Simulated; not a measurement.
`C=C(Cl)[SiH2][AlH2]` + `N[CH2][SnH3]` → `[AlH2][SiH2][CH2][SnH3]` + `C=C(N)Cl`  (formal exchange of groups at the Si–C bond)

Isolated molecules relaxed with PBE0-D4/def2-TZVP; ΔE leaves out vibrations. CCSD(T)/CBS adds triple-zeta CCSD(T) − MP2 to the extrapolated MP2 energy (def2 sets, frozen cores). Functionals use def2-TZVPP. B3LYP here is the variant with VWN-RPA as its local correlation; programs differ in this. def2 core potentials past Kr. For Sn outer-core shells are correlated without core-valence functions, which leaves a few kJ/mol of doubt a bond. Each species was taken in one conformer, which may not be the lowest. Close contacts that the SMILES don't draw, and that count in the energies: Al···Cl 2.59 Å in `C=C(Cl)[SiH2][AlH2]`; H···Al 1.96 Å in `[AlH2][SiH2][CH2][SnH3]`.

| level | ΔE (kJ/mol) |
| --- | --- |
| B3LYP-D4 | -57.7 |
| MP2/def2-TZVPP | -62.7 |
| CCSD/def2-TZVPP | -56.6 |
| HF/CBS(def2) | -50.4 |

(1) What does CCSD(T)/CBS give? (Best estimate.)

Largest T1 diagnostic among the species: 0.013.

Results:

(1) The program gave: -59.9 kJ/mol. The listed levels differ from it by 2.2, -2.8, 3.3, 9.5 kJ/mol.

In def2-TZVPP, CCSD(T) changes the Hartree–Fock value by −7.4 kJ/mol (the triples alone add −0.9 kJ/mol) and MP2 changes it by −12.6 kJ/mol.

CCSD(T)/CBS has its own doubt, a few kJ/mol and more with outer-core shells, so smaller differences from it don't rank the levels.

Wall-clock times of runs on species here (8 to 13 atoms): PBE0-D4/def2-TZVPP single point (4 runs), 2.7 to 3.5 s each; CCSD(T)/def2-TZVPP single point (4 runs), 59 s to 2.7 min each. They ran on 2 to 4 threads of various Arm Neoverse and Intel Xeon processors. The hosts were shared, and the program was a development build.
